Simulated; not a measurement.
`C/N=C\[SiH3]` → `C=N[SiH2]C`  (isomerisation)

Gas-phase electronic energies from the program, PBE0-D4/def2-TZVP geometries. CCSD(T)/CBS is the MP2 limit (def2-TZVPP, def2-QZVPP) plus CCSD(T) − MP2 in def2-TZVPP, frozen cores. Functionals use def2-TZVPP. One conformer a species, not always the lowest.

```tsv
species	ωB97X-V energy (Eh)
`C/N=C\[SiH3]`	-424.59924
`C=N[SiH2]C`	-424.64161
```

Problem. Work out ΔE.

Solution. ΔE = (-424.64161) − (-424.59924) = -0.04237 Eh = -26.6 kcal/mol. CCSD(T)/CBS gives -27.3 kcal/mol.

Largest T1 diagnostic among the species: 0.012.

In def2-TZVPP, CCSD(T) changes the Hartree–Fock value by +3.1 kcal/mol (the triples alone add +0.6 kcal/mol) and MP2 changes it by +1.4 kcal/mol. From BLYP to BHLYP (50 % exact exchange), in def2-TZVPP and without D4, ΔE moves by −2.7 kcal/mol. At CCSD(T), def2-SVP lies +4.9 kcal/mol from the extrapolated value and def2-TZVPP +0.6 kcal/mol.

Wall-clock times of runs on species here (11 atoms): PBE0-D4/def2-TZVPP single point (2 runs), 2.5 to 3.8 s each; CCSD(T)/def2-TZVPP single point (2 runs), 75 s to 8.3 min each. They ran on 2 to 4 threads of Arm Neoverse V1 (where recorded). Some hosts were shared, and the program was a development build.
